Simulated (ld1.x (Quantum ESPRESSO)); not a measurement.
Which change was made? (Fr, TM)

Fr (Z = 87), norm-conserving Troullier–Martins (Kleinman–Bylander form), made with ld1.x (Quantum ESPRESSO) 7.5 (PBE, scalar-relativistic). Core [Xe] 4f14 5d10 6s2, reference 6p6 6d0 7s0 7p0 (charge +1). Waves: 6p (bound): rc 3.40 bohr; 6d (bound, empty): rc 4.20 bohr; 7s (bound, empty): rc 3.75 bohr. Local part: the s channel. Core correction: a·sin(br)/r model core, default radius (core density twice the valence density).

Cutoffs, loose and tight: the cutoffs (Ry, on a coarse ladder) from which the occupation-weighted sum of valence levels, in a spherical-Bessel basis at the reference potential, stays within 10 and 1 mRy of its value at 400 Ry. They do not see the model core or the augmentation charge, which bear on the density cutoff. Test errors are all-electron minus pseudo excitation energies from the reference, over the configurations 6p6 6d0 7s1 7p0; 6p6 6d0 7s0.5 7p0; 6p6 6d0 7s0 7p1; 6p5 6d0 7s1 7p0; 6p6 6d0.5 7s0.5 7p0; 6p6 6d1 7s0 7p0; variants that change the core or the reference have their own tests.

The base gives: outcome: generated; cutoff, loose: 6 Ry; cutoff, tight: 12 Ry; bound ghosts: none; largest test error (meV): -198.

On the changes marked as counting shells twice: ld1.x takes every shell without a wave as core, so the model core holds the marked electrons as well and exchange and correlation see them twice. This cancels in the reference configuration, but the file is broken for other ones, and its errors say nothing about a proper core correction.

Task: After one change the result is: outcome: generated; cutoff, loose: 8 Ry; cutoff, tight: 12 Ry; bound ghosts: none; largest test error (meV): -192. Which change was it?
A. reference 6p6 6d0 7s0 7p1 (7p counted twice)
B. fully relativistic
C. non-relativistic

Result: B. The others give: non-relativistic → outcome: generated; cutoff, loose: 6 Ry; cutoff, tight: 12 Ry; bound ghosts: none; largest test error (meV): -140 | reference 6p6 6d0 7s0 7p1 (7p counted twice) → outcome: generated; cutoff, loose: 6 Ry; cutoff, tight: 12 Ry; bound ghosts: none; largest test error (meV): -82.

Time and hardware: 4 timed runs behind this took 1.4 to 2.7 s of wall time each, on one thread (processor not recorded).
